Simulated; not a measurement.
Species: Ca3+. Configuration: [Ne] 3s2 3p4 3d1 (not the ground configuration).

All-electron calculation, non-relativistic Kohn-Sham, BP86, spin-polarised, spherical densities, point nucleus; open shells are filled with parallel spins first. Program: a radial shooting solver on a logarithmic mesh with Libxc functionals.

Energy parts (Ry):
part                       energy
total                 -1348.26489
kinetic                1347.07684
electron-nucleus      -3147.77639
Hartree                 522.67582
exchange-correlation    -70.24115

Orbitals (lengths in bohr, moments of r in powers of bohr; <r^-3> diverges for s and p1/2):
orbital  occ.  eigenvalue (Ry)  <r^-3>
1s up       1        -291.8380       -
1s down     1        -291.7933       -
2s up       1        -32.99542       -
2s down     1        -32.93447       -
2p up       3        -27.42317   184.1
2p down     3        -27.35006   184.1
3s up       1         -6.00442       -
3s down     1         -5.70848       -
3p up       3         -4.58630   21.74
3p down     1         -4.30175   21.36
3d up       1         -2.45334   1.717
3d down     0         -2.20948   1.647
4s up       0         -1.78733       -
4p up       0         -1.43046   3.884

The highest occupied level is 3d up at -33.379 eV. The electron density at the nucleus is 5333 e/bohr^3. Summed over all electrons, <r^2> = 13.08 bohr^2, which gives a Langevin (diamagnetic) susceptibility term of -10.4 x 10^-6 cm^3/mol. The density falls to 0.001 e/bohr^3 at r = 2.92 bohr.

The run behind this took 0.13 s of wall time on one thread (processor not recorded).
